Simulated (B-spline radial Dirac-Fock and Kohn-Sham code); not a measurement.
## Scattering functions of Pu¹³⁺

System: Pu¹³⁺, configuration [Xe] 4f14 5d10 6s2 6p1.

Input of the calculation (task.json; shells as n, l, electrons):

```json
{"items": [{
  "Z": 94,
  "q": 13,
  "cfg": [[1, 0, 2], [2, 0, 2], [2, 1, 6], [3, 0, 2], [3, 1, 6], [3, 2, 10], [4, 0, 2], [4, 1, 6], [4, 2, 10], [4, 3, 14], [5, 0, 2], [5, 1, 6], [5, 2, 10], [6, 0, 2], [6, 1, 1]],
  "A": 244,
  "rrms": 5.8948,
  "do": ["scatter"],
  "s": [0.0, 0.1, 0.12, 0.15, 0.18, 0.21, 0.25, 0.31, 0.37, 0.45, 0.54, 0.65, 0.78, 0.94, 1.13, 1.37, 1.65, 1.99, 2.4, 2.89, 3.48, 4.2, 5.06],
  "pz": [0, 0.1, 0.2, 0.3, 0.4, 0.5, 0.6, 0.8, 1.0, 1.2, 1.4, 1.6, 1.8, 2.0, 2.5, 3.0, 4.0, 5.0, 7.0, 10.0, 15.0, 20.0, 30.0, 40.0, 60.0, 100.0],
  "hv_scatter": [1000, 5000, 8047.8, 20000, 30000, 100000, 200000, 1000000]
}]}
```

Launch: `python xray_run.py task.json out`

Level of theory: Dirac-Fock orbitals of the configuration average with a finite nucleus; a radial B-spline solver. f₀ is the Fourier transform of the spherical electron density, S the Waller-Hartree incoherent function, and s = sin θ/λ. The electron scattering factor follows from the Mott-Bethe formula f_e = 0.023934 Å⁻¹·(Z − f₀)/s².

```
s (Å⁻¹)      f₀       S  f_e (Å)
      0  81.000   0.000        –
    0.1  79.434   1.491   34.862
   0.12  78.770   2.090   25.313
   0.15  77.587   3.116   17.459
   0.18  76.204   4.247   13.146
   0.21  74.655   5.440   10.499
   0.25  72.387   7.062    8.277
   0.31  68.709   9.456    6.299
   0.37  64.904  11.745    5.087
   0.45  59.930  14.658    4.027
   0.54  54.746  17.813    3.222
   0.65  49.182  21.509    2.539
   0.78  43.673  25.605    1.980
   0.94  38.185  30.223    1.512
   1.13  32.974  34.982    1.144
   1.37  27.671  39.783    0.846
   1.65  22.744  44.276    0.626
   1.99  18.419  48.947    0.457
    2.4  15.236  53.848    0.327
   2.89  13.009  58.712    0.232
   3.48  10.924  63.059    0.164
    4.2   8.596  66.694    0.116
   5.06   6.546  69.725    0.082
```

f₀ starts at the number of electrons, 81, and has fallen to half at s ≈ 0.87 Å⁻¹. The sum of ⟨r²⟩ over the electrons is 21.81 bohr². For an ion f_e diverges as s goes to zero, because of the net charge.
